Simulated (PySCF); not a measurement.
CH5BFN (SMILES CNBF), singlet, at a GFN2-xTB geometry; PySCF with HF/6-31G, TDA.

This input is right and runs as meant.

Here is a job for PySCF.
```python
from pyscf import gto, scf, tdscf

mol = gto.M(
    atom='''
B    -0.25199469    0.76231177    0.19931135
F     0.42442405    1.43317286    1.13799954
H    -1.17362293    1.27723897   -0.30461586
N     0.18817932   -0.50724772   -0.11520183
C    -0.36186125   -1.42727562   -1.08163436
H     0.99418790   -0.87734548    0.36902233
H    -0.68324154   -2.35336896   -0.59763441
H     0.37833563   -1.67583847   -1.84682402
H    -1.22158980   -0.96641286   -1.56228167
''',
    basis='6-31g',
    verbose=4,
)

mf = scf.RHF(mol)
mf.kernel()
td = mf.TDA()
td.nstates = 5
td.kernel()
td.analyze()
```

It converges to -219.37183 Eh.

Edit:
```diff
 ''',
-    basis='6-31g',
+    basis='sto-3g',
 )
```

Question: What happens when this is run?

Answer: A minimal basis was used for excited states. The run ends without an error and gives excitation energies of 10.83, 11.64, 13.08, 14.54, 14.61 eV, where the correct input gives 9.59, 9.91, 10.54, 11.65, 11.98 eV.

Edit:
```diff
 td.nstates = 5
+td.analyze()
 td.kernel()
-td.analyze()
```

Question: What does the program do after this edit?

Answer: td.analyze() was called ahead of td.kernel(). The run stops with an error: `TypeError: unsupported operand type(s) for *: 'NoneType' and 'float'`.

Edit:
```diff
 mf.kernel()
-td = mf.TDA()
+td = mf.TDDFT_TDA()
 td.nstates = 5
```

Question: Predict the outcome of the edited job.

Answer: The class name is misspelt. The run stops with an error: `AttributeError: 'RHF' object has no attribute 'TDDFT_TDA'`.
